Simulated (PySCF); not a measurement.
H$_{2}$AlO$_{2}$ (SMILES [OH][Al+][OH]), charge +1, singlet, at a GFN2-xTB geometry (such geometries of metal compounds can be far from the true shape).

The PySCF input:
```python
from pyscf import gto, scf, mp

mol = gto.M(
    atom='''
Al    0.00132080    0.02336884    0.00560416
O     1.23746324    0.11111106   -1.01695056
H     1.88158776    0.60380242   -1.53726831
O    -1.24415863   -0.22957239    0.98854196
H    -1.84519501    0.04009327    1.69168308
''',
    basis='6-311g**',
    charge=1,
    verbose=4,
)

mf = scf.RHF(mol)
mf.kernel()

pt = mp.MP2(mf, frozen=7)
pt.kernel()
print('E(MP2) = %.10f' % pt.e_tot)
```

**Question.** Give the number of basis functions at the level PySCF with MP2/6-311G**.

**Answer.** 74

**Question.** Estimate the MP2 correlation energy that MP2/6-311G** returns for this input.

**Answer.** -0.4482 Eh

**Question.** Predict the SCF-reference HOMO energy from MP2/6-311G**.

**Answer.** -20.17 eV
